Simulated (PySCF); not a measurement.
Isomers of C6H16N2Si, mass 144.108 u with the commonest isotopes. The calculation used PBE0/pcSseg-1 in PySCF (dipole) on a GFN2-xTB geometry, gas phase. One conformer each, none proved a minimum here; rigid rotors.

**Question.** Order these by rotational constant A, smallest first.
A. `[CH3:1][CH2:2][CH2:3][Si@:4]1([NH2:5])[CH2:6][CH2:7][N:8]1[CH3:9]` with C1–C2–C3–Si4 -57°, C2–C3–Si4–N5 -33°, C3–Si4–N5–H -24° and -170°
B. `[CH3:1][N:2]([NH:3][CH:4]1[CH2:5][CH2:6]1)[SiH:7]([CH3:8])[CH3:9]` with C1–N2–N3–C4 88°, N2–N3–C4–C5 96°, C1–N2–Si7–C8 161°
C. `[CH3:1][N:2]([SiH3:3])[N:4]1[CH2:5][CH2:6][CH2:7][CH2:8][CH2:9]1` with C1–N2–N4–C5 -104°, N2–N4–C5–C6 167°, N4–C5–C6–C7 59°, C5–C6–C7–C8 -55°, C6–C7–C8–C9 56°
D. `[CH3:1][N:2]1[CH2:3][CH2:4][CH2:5][N:6]1[SiH:7]([CH3:8])[CH3:9]` with C5–N6–Si7–C8 -54°, C1–N2–C3–C4 -85°, N2–C3–C4–C5 -21°, C3–C4–C5–N6 0°, C4–C5–N6–Si7 -121°
E. `[CH3:1][C@H:2]1[CH2:3][CH2:4][NH:5][N:6]1[SiH:7]([CH3:8])[CH3:9]` with N5–N6–Si7–C8 -85°, C1–C2–C3–C4 121°, C2–C3–C4–N5 -22°, C3–C4–N5–N6 36°, C4–N5–N6–Si7 112°
F. `[CH3:1][CH2:2][N:3]([SiH3:4])[N:5]1[CH2:6][CH2:7][CH2:8][CH2:9]1` with C1–C2–N3–Si4 -123°, C2–N3–N5–C6 107°, N3–N5–C6–C7 146°, N5–C6–C7–C8 -34°, C6–C7–C8–C9 39°, C7–C8–C9–N5 -30°

**Answer.** B (1678 MHz), F (1899 MHz), A (1940 MHz), E (1990 MHz), D (2097 MHz), C (2515 MHz).

**Question.** Order these by radius of gyration √(Σ m r²/M), smallest first.
A. `[CH3:1][N:2]1[CH2:3][CH2:4][CH2:5][N:6]1[SiH:7]([CH3:8])[CH3:9]` with C5–N6–Si7–C8 -54°, C1–N2–C3–C4 -85°, N2–C3–C4–C5 -21°, C3–C4–C5–N6 0°, C4–C5–N6–Si7 -121°
B. `[CH3:1][N:2]1[CH2:3][CH2:4][CH2:5][C@H:6]([SiH3:7])[N:8]1[CH3:9]` with C1–N2–C3–C4 79°, N2–C3–C4–C5 53°, C3–C4–C5–C6 -54°, C4–C5–C6–Si7 -176°
C. `[CH3:1][CH2:2][N:3]([SiH3:4])[N:5]1[CH2:6][CH2:7][CH2:8][CH2:9]1` with C1–C2–N3–Si4 -123°, C2–N3–N5–C6 107°, N3–N5–C6–C7 146°, N5–C6–C7–C8 -34°, C6–C7–C8–C9 39°, C7–C8–C9–N5 -30°
D. `[CH3:1][N:2]([SiH3:3])[N:4]1[CH2:5][CH2:6][CH2:7][CH2:8][CH2:9]1` with C1–N2–N4–C5 -104°, N2–N4–C5–C6 167°, N4–C5–C6–C7 59°, C5–C6–C7–C8 -55°, C6–C7–C8–C9 56°
E. `[CH2:1]=[CH:2][CH2:3][NH:4][N:5]([CH3:6])[SiH:7]([CH3:8])[CH3:9]` with C1–C2–C3–N4 127°, C2–C3–N4–N5 175°, C3–N4–N5–C6 91°, N4–N5–Si7–C8 -158°

**Answer.** B (2.113 Å), A (2.152 Å), C (2.180 Å), D (2.230 Å), E (2.515 Å).

**Question.** Order these by out-of-plane moment Σ m c² = (Ia + Ib − Ic)/2, largest first.
A. `[CH2:1]=[CH:2][CH2:3][NH:4][N:5]([CH3:6])[SiH:7]([CH3:8])[CH3:9]` with C1–C2–C3–N4 127°, C2–C3–N4–N5 175°, C3–N4–N5–C6 91°, N4–N5–Si7–C8 -158°
B. `[CH3:1][CH2:2][N:3]([SiH3:4])[N:5]1[CH2:6][CH2:7][CH2:8][CH2:9]1` with C1–C2–N3–Si4 -123°, C2–N3–N5–C6 107°, N3–N5–C6–C7 146°, N5–C6–C7–C8 -34°, C6–C7–C8–C9 39°, C7–C8–C9–N5 -30°
C. `[CH3:1][N:2]([SiH3:3])[N:4]1[CH2:5][CH2:6][CH2:7][CH2:8][CH2:9]1` with C1–N2–N4–C5 -104°, N2–N4–C5–C6 167°, N4–C5–C6–C7 59°, C5–C6–C7–C8 -55°, C6–C7–C8–C9 56°
D. `[CH3:1][CH2:2][CH2:3][Si@:4]1([NH2:5])[CH2:6][CH2:7][N:8]1[CH3:9]` with C1–C2–C3–Si4 -57°, C2–C3–Si4–N5 -33°, C3–Si4–N5–H -24° and -170°
E. `[CH3:1][N:2]([NH:3][CH:4]1[CH2:5][CH2:6]1)[SiH:7]([CH3:8])[CH3:9]` with C1–N2–N3–C4 88°, N2–N3–C4–C5 96°, C1–N2–Si7–C8 161°
F. `[CH3:1][C@H:2]1[CH2:3][CH2:4][NH:5][N:6]1[SiH:7]([CH3:8])[CH3:9]` with N5–N6–Si7–C8 -85°, C1–C2–C3–C4 121°, C2–C3–C4–N5 -22°, C3–C4–N5–N6 36°, C4–N5–N6–Si7 112°
G. `[CH3:1][N:2]1[CH2:3][CH2:4][CH2:5][N:6]1[SiH:7]([CH3:8])[CH3:9]` with C5–N6–Si7–C8 -54°, C1–N2–C3–C4 -85°, N2–C3–C4–C5 -21°, C3–C4–C5–N6 0°, C4–C5–N6–Si7 -121°
H. `[CH3:1][N:2]1[CH2:3][CH2:4][CH2:5][C@H:6]([SiH3:7])[N:8]1[CH3:9]` with C1–N2–C3–C4 79°, N2–C3–C4–C5 53°, C3–C4–C5–C6 -54°, C4–C5–C6–Si7 -176°

**Answer.** F (115.89 u·Å²), E (101.64 u·Å²), C (99.25 u·Å²), D (86.91 u·Å²), H (84.38 u·Å²), B (77.77 u·Å²), G (62.56 u·Å²), A (34.10 u·Å²).

```
                SMILES  point group  Ia (u·Å²)  Ib (u·Å²)  Ic (u·Å²)      κ  μa (D)  μb (D)  μc (D)
    CCN([SiH3])N1CCCC1           C1     266.14     496.80     607.40  -0.65    0.84    0.01    0.10
 C[C@H]1CCNN1[SiH](C)C           C1     253.93     536.07     558.23  -0.93    1.51    0.41    0.62
     CN1CCCN1[SiH](C)C           C1     241.03     488.92     604.85  -0.69    1.27    0.63    0.43
    CN([SiH3])N1CCCCC1           C1     200.93     615.10     617.53  -1.00    0.57    0.24    0.09
   CN(NC1CC1)[SiH](C)C           C1     301.24     504.24     602.20  -0.61    0.35    0.99    0.50
    C=CCNN(C)[SiH](C)C           C1     200.27     745.08     877.13  -0.90    0.22    0.56    0.26
CN1CCC[C@H]([SiH3])N1C           C1     244.76     482.74     558.73  -0.75    0.55    1.13    0.04
     CCC[Si@]1(N)CCN1C           C1     260.55     506.29     593.03  -0.73    0.61    0.65    0.52
```

Timing: 8 timed runs behind this (PBE0/pcSseg-1 NMR shielding; inputs of 25 atoms) needed 32 s to 4 min of wall time each (median 2.2 min), on one thread of various AMD EPYC, Arm Neoverse and Intel Xeon processors (where recorded). Some hosts were shared with other jobs, which can slow a run.
